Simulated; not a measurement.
Reactions of CH6F2Si2 (`C[Si](F)(F)[SiH3]`).

Gas-phase electronic energies from the program, PBE0-D4/def2-TZVP geometries. CCSD(T)/CBS adds triple-zeta CCSD(T) − MP2 to the extrapolated MP2 energy (def2 sets, frozen cores). This one scheme is used for every species. DFT in def2-TZVPP. def2 core potentials past Kr. For Ge, Mg, Sb, Y outer-core shells are correlated without core-valence functions, which leaves a few kJ/mol of doubt a bond. Scalar relativity is left out up to krypton. One conformer a species, not always the lowest.

```tsv
reaction	B2PLYP (kJ/mol)	PBE-D4 (kJ/mol)
`C[Si](F)(F)[SiH3]` + `C[NH][GeH2][CH3]` → `[CH3][GeH2][NH][Si](C)(F)F` + `C[SiH3]`	-184	-162
`C[Si](F)(F)[SiH3]` + `[OH][Mg][Cl]` → `[SiH3][O][Mg][Cl]` + `C[SiH](F)F`	-136	-102
`C[Si](F)(F)[SiH3]` + `B[BH][GeH3]` → `B[Si](F)(F)[SiH3]` + `C[BH][GeH3]`	50	55
`C[Si](F)(F)[SiH3]` + `CC(C)(C)C` → `CC(C)(C)C[Si](C)(F)F` + SiH₄	-7	0
`C[Si](F)(F)[SiH3]` + `C[O][AlH2]` → `C[Si](F)(F)[O][AlH2]` + `C[SiH3]`	-260	-228
`C[Si](F)(F)[SiH3]` + diethyl ether → `CCO[Si](C)(F)F` + `CC[SiH3]`	-198	-172
`C[Si](F)(F)[SiH3]` + `OC(O)F` → `OC(O)(F)[SiH3]` + `C[SiH](F)F`	21	32
`C[Si](F)(F)[SiH3]` + `[OH][Y]([OH])[F]` → `O[Si](F)(F)[SiH3]` + `[CH3][Y]([OH])[F]`	88	91
`C[Si](F)(F)[SiH3]` + `[SH][SbH2]` → `C[S][SbH2]` + `F[SiH](F)[SiH3]`	72	72
`C[Si](F)(F)[SiH3]` + `C[NH][AlH][Cl]` → `[SiH3][NH][AlH][Cl]` + `C[Si](C)(F)F`	-159	-135
```

Question: Give the CCSD(T)/CBS values in the same order. (Estimate.)

Answer: the program gave: -187, -134, 48, -12, -264, -200, 21, 87, 72, -161 kJ/mol.

Largest T1 diagnostic: 0.014, for `[OH][Y]([OH])[F]`.

Wall-clock times of runs on species here (4 to 23 atoms): PBE-D4/def2-TZVPP single point (29 runs), 0.6 to 15 s each on 2 to 6 threads, plus one NVIDIA H100 GPU for 4 of the runs; PBE0-D4/def2-TZVP vibrational analysis (24 runs), 8.5 s to 4.2 min each on 2 to 4 threads, plus one NVIDIA H100 GPU for 2 of the runs. They ran on various AMD EPYC, Arm Neoverse and Intel Xeon processors (where recorded). Some hosts and some GPUs were shared with other jobs. The program was a development build.
